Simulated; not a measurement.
Starting geometry of a relaxation: Neopentasilane, multiplicity 3.

```xyz
17

Si    -0.3965    -0.8871    -2.1295
Si     0.0257     0.0157    -0.0145
Si    -0.0027     2.3342    -0.1091
Si    -1.6515    -0.7114     1.4745
Si     2.0812    -0.7479     0.7808
H     -1.7038    -0.4209    -2.6613
H     -0.4252    -2.3402    -2.1370
H      0.5858    -0.5045    -3.1072
H      0.2782     2.9529     1.2033
H     -1.3185     2.8949    -0.5836
H      1.0196     2.8375    -1.0326
H     -3.0204    -0.2647     1.0458
H     -1.7481    -2.1864     1.5604
H     -1.4987    -0.1985     2.8398
H      2.1572    -2.2340     0.8956
H      3.2129    -0.3030    -0.1061
H      2.4049    -0.2365     2.0806
```
Charge 0, spin multiplicity 3.

Level of theory: PBE/def2-TZVP, unrestricted.

After 36 energy evaluations the energy has fallen by 60.5 kcal/mol and it ends as separated H9Si4 + H3Si (closest contact H7···H16 3.6 Å), SMILES [SiH3].[SiH3][Si]([SiH3])[SiH3]. Against the intended bonding: No longer counted as bonds: Si2–Si5 (2.33 → 3.94 Å). The end point (Cs): very flat minimum (lowest mode 16 cm⁻¹; its symmetry is not resolved).

Final geometry:
```xyz
17

Si    -0.3794    -0.6365    -2.2128
Si    -0.3890     0.4827    -0.1620
Si    -0.3226     2.8161    -0.2529
Si    -1.7013    -0.4524     1.5297
Si     2.4082    -2.0632     0.9545
H     -1.6821    -0.4859    -2.9408
H     -0.1327    -2.0960    -1.9908
H      0.7082    -0.0856    -3.0810
H     -0.0457     3.3657     1.1114
H     -1.6163     3.3993    -0.7385
H      0.7650     3.2532    -1.1834
H     -3.1671    -0.2752     1.2659
H     -1.4183    -1.9182     1.6370
H     -1.3786     0.2025     2.8363
H      3.4420    -3.0641     1.3701
H      2.8660    -1.2797    -0.2351
H      2.0437    -1.1626     2.0923
```

At this level the state lies 69.2 kcal/mol above the end found at multiplicity 1. At the end point <S²> = 2.01. Which piece holds the spin is not read from the run. Distances between the pieces and their soft modes are only loosely converged. Bonds are judged by distance (1.2 times the sum of covalent radii, 1.32 for bridging hydrogen, 1.5 where pieces are held stiffly; atoms across a flat four-ring of two O, N, S or halogen bridges, and doubly bridged s-block atoms, are not joined).
